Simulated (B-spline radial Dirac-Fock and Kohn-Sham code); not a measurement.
# X-ray scattering factor of Pu²⁸⁺

System: the Pu²⁸⁺ ion in the configuration [Kr] 4d10 4f14 5s2 5p4.

Level of theory: relativistic Hartree-Fock (Dirac-Fock) wave functions, averaged over the configuration; a B-spline atomic structure program. f₀ is the Fourier transform of the spherical electron density, S the Waller-Hartree incoherent function, and s = sin θ/λ.

```csv
s (Å⁻¹),f₀,S
0,66.000,0.000
0.08,65.662,0.292
0.09,65.573,0.369
0.11,65.364,0.547
0.13,65.115,0.759
0.16,64.669,1.134
0.2,63.942,1.734
0.24,63.076,2.432
0.29,61.813,3.419
0.34,60.376,4.503
0.42,57.782,6.364
0.5,54.927,8.297
0.61,50.784,10.956
0.73,46.238,13.763
0.88,40.858,17.058
1.06,35.151,20.646
1.28,29.408,24.508
1.55,24.020,28.648
1.87,19.541,32.991
2.26,16.113,37.718
2.72,13.691,42.492
3.29,11.512,47.016
3.97,9.203,50.776
```

f₀ starts at the number of electrons, 66, and has fallen to half at s ≈ 1.14 Å⁻¹. The sum of ⟨r²⟩ over the electrons is 7.196 bohr².

Values without a named source are computed, but for edge energies of neutral atoms, which are taken from tables.
